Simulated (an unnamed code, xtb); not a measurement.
One start relaxed at several levels (xtb for GFN2-xTB, else the unnamed code in def2-TZVP; the unnamed code runs restricted): H6S2Si2 (intended: SMILES S[SiH2][SiH2]S), torsions set: S1-Si2-Si3-S4 = 180 deg, H5-S1-Si2-Si3 = 180 deg, Si2-Si3-S4-H10 = 60 deg.

```xyz
10

S     -2.2165     0.6550    -1.3089
Si    -0.8959    -0.0225     0.2411
Si     1.2177     0.3678    -0.3642
S      2.5376    -0.3099     1.1864
H     -3.3550     0.2546    -0.5851
H     -1.0839    -1.4659     0.4487
H     -1.1895     0.6990     1.4880
H      1.4074     1.8104    -0.5748
H      1.5108    -0.3565    -1.6096
H      2.0673    -1.6319     1.0783
```
Charge 0, spin multiplicity 1.

Bonds are judged by distance (1.2 times the sum of covalent radii, 1.32 for bridging hydrogen, 1.5 where pieces are held stiffly; atoms across a flat four-ring of two O, N, S or halogen bridges, and doubly bridged s-block atoms, are not joined).

```
level         first stationary point  lowering from it (kcal/mol)  final structure  point group  Si–Si bonds (Å)  S–Si bonds (Å)  Si–H bonds (Å)  lowest mode (cm⁻¹)  rough cost (core-s, shared machine)
------------  ----------------------  ---------------------------  ---------------  -----------  ---------------  --------------  --------------  ------------------  -----------------------------------
GFN2-xTB                     minimum                          0.0       same bonds           C1            2.309  2.156 to 2.158  1.457 to 1.466                  34                                    -
PBE                          minimum                          0.0       same bonds           C1            2.351           2.161  1.494 to 1.500                  36                                  200
B3LYP (VWN5)                 minimum                          0.0       same bonds           C1            2.353  2.161 to 2.162  1.481 to 1.485                  36                                  500
```

GFN2-xTB: Another start of this set ends 0.64 kcal/mol lower at this level (same bonds; that end against this one: another conformation, H–S–Si–Si torsions 180° against 62/180°; C2h).
PBE: Another start of this set ends 1.14 kcal/mol lower at this level (same bonds; that end against this one: another conformation, S–Si–Si–S torsions 49° against 173°; C1).
B3LYP (VWN5): Another start of this set ends 0.68 kcal/mol lower at this level (same bonds; that end against this one: another conformation, S–Si–Si–S torsions 56° against 173°; C1).
